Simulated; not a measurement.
Results of a calculation; reference values are marked as such.
Excited configurations of Sg+: one electron is placed in a higher orbital outside [Rn] 5f14 6d3 7s1. The ground configuration is [Rn] 5f14 6d3 7s2. Level of theory: scalar-relativistic Kohn-Sham, PBE, spin-polarised, spherical densities, finite nucleus; open shells are filled with parallel spins first (spin-orbit coupling, left out, can overturn this in heavy ions); Fermi nuclear charge, rms radius 5.97 fm (estimated from 0.836 A^(1/3) + 0.57 fm) (a radial shooting solver on a logarithmic mesh with Libxc functionals). Excitation = E - E(ground); binding = E(ion) - E, where the ion is the core of charge +2; n* = 2/sqrt(2 binding) in atomic units, and the quantum defect is n - n*.

| outer orbital | excitation (eV) | binding (eV) | n* | quantum defect | eigenvalue (eV) | <r> (bohr) |
|---|---|---|---|---|---|---|
| 6f | 12.850 | 3.836 | 3.767 | 2.233 | -2.620 | 7.734 |
| 7p | 5.689 | 10.998 | 2.225 | 4.775 | -8.295 | 3.779 |
| 7d | 11.231 | 5.455 | 3.158 | 3.842 | -4.018 | 6.493 |
| 7f | 14.007 | 2.679 | 4.507 | 2.493 | -2.003 | 13.13 |

The Delta-SCF ionisation energy is 16.686 eV (NIST Atomic Spectra Database: 17.1 eV, semi-empirical). Self-interaction in the functional shifts the binding energies and quantum defects, so they are the method's values and not measured ones. Open shells are spherical and high-spin; term and fine-structure splittings are not resolved. Spin-orbit splitting is averaged out at the scalar-relativistic level.

Cost: 6 timed runs behind this took 0.39 to 0.54 s of wall time each (median 0.41 s), on one thread (processor not recorded).
